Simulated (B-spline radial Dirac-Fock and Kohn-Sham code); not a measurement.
The computed values come from a radial B-spline solver: multi-electron Dirac-Fock with separately optimised hole states, Breit and Lamb-shift corrections added in first order. The model has no electron correlation.

**Question.** An atom or ion in its tabulated ground configuration has these computed binding energies (the last is its least bound level). Which is it?

| level | binding energy (eV) |
| --- | --- |
| 2p1/2 | 17266.9 |
| 3s | 4797.3 |
| 3p3/2 | 3892.9 |
| 4p3/2 | 1220.4 |
| 4d5/2 | 964.9 |
| 4f7/2 | 660.9 |
| 5p | 533.2 |

**Answer.** At²⁰⁺: Z = 85 with 65 electrons, [Kr] 4d10 4f14 5s2 5p3.

**Question.** An atom or ion in its tabulated ground configuration has these computed binding energies (the last is its least bound level). Which is it?

```csv
level,binding energy (eV)
K,136369.3
M1,8135.7
M5,5619.0
N3,2581.3
N4,2283.5
N5,2219.5
"N6,7",1823.5
```

**Answer.** Cf³⁹⁺: Z = 98 with 59 electrons, [Kr] 4d10 4f13. The hydrogen-like estimate √(E/Ry) = 100.1 for the K level lies 2.1 above Z (screening lowers it, relativity raises it); the outermost level, at 1823.5 eV, fixes the charge.

**Question.** Identify the element and charge state from the binding energies below (tabulated ground configuration; the least bound level is included).

```csv
level,binding energy (eV)
L2,28341.0
M3,6451.8
N2,2690.1
O1,1271.5
O2,1177.5
O3,1054.6
"O4,5",908.3
```

**Answer.** Md³⁰⁺: Z = 101 with 71 electrons, [Xe] 4f14 5d3.

**Question.** An atom or ion in its tabulated ground configuration has these computed binding energies (the last is its least bound level). Which is it?

| level | binding energy (eV) |
| --- | --- |
| L3 | 23576.3 |
| M2 | 8437.0 |
| M4 | 6033.8 |
| N1 | 2959.4 |
| N2 | 2743.0 |
| O2 | 1102.1 |
| O5 | 790.9 |

**Answer.** Rf²⁶⁺: Z = 104 with 78 electrons, [Xe] 4f14 5d10.
